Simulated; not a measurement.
The numbers below are computed, except where a source is named.
Species: I40+. Configuration: [Ne] 3s2 3d1 (not the ground configuration).

Level of theory: Dirac Kohn-Sham, revPBE, spin-unpolarised, spherical densities, finite nucleus; open shells fill j = l - 1/2 first; Fermi nuclear charge, rms radius 4.75 fm (a radial shooting solver on a logarithmic mesh with Libxc functionals).

Energy parts (eV):
| part | energy |
|---|---|
| total | -154517.139 |
| kinetic | 165531.957 |
| electron-nucleus | -336132.992 |
| Hartree | 18831.148 |
| exchange-correlation | -2747.252 |

Orbitals (lengths in bohr, moments of r in powers of bohr; <r^-3> diverges for s and p1/2):
orbital  occ.  eigenvalue (eV)  <r^-3>     <r^2>  <1/r>      <r>  small-component weight
1s1/2       2        -35488.86       -  0.001003  56.86  0.02720                3.81e-02
2s1/2       2        -7474.356       -   0.01558  13.49   0.1149                8.41e-03
2p1/2       2        -7194.320       -   0.01146  13.43  0.09673                8.39e-03
2p3/2       4        -6885.195    5409   0.01265  12.40   0.1022                7.99e-03
3s1/2       2        -2981.345       -   0.08850  5.456   0.2787                3.20e-03
3p1/2       0        -2881.646       -   0.08085  5.394   0.2645                3.15e-03
3p3/2       0        -2803.277    1408   0.08568  5.125   0.2725                3.06e-03
3d3/2       1        -2662.921   241.8   0.06443  4.996   0.2364                2.91e-03
3d5/2       0        -2644.068   223.9   0.06571  4.926   0.2390                2.88e-03
4s1/2       0        -1588.696       -    0.3021  2.916   0.5180                1.66e-03

The highest occupied level is 3d3/2 at -2662.9 eV. The configuration is held as typed, so some empty levels lie below it. The electron density at the nucleus is 2.505e+05 e/bohr^3. The density falls to 0.001 e/bohr^3 at r = 0.75 bohr.

The calculation behind this took 0.08 s (wall time) on one thread of Arm Neoverse N1. The host was shared with other jobs, which can slow a run.
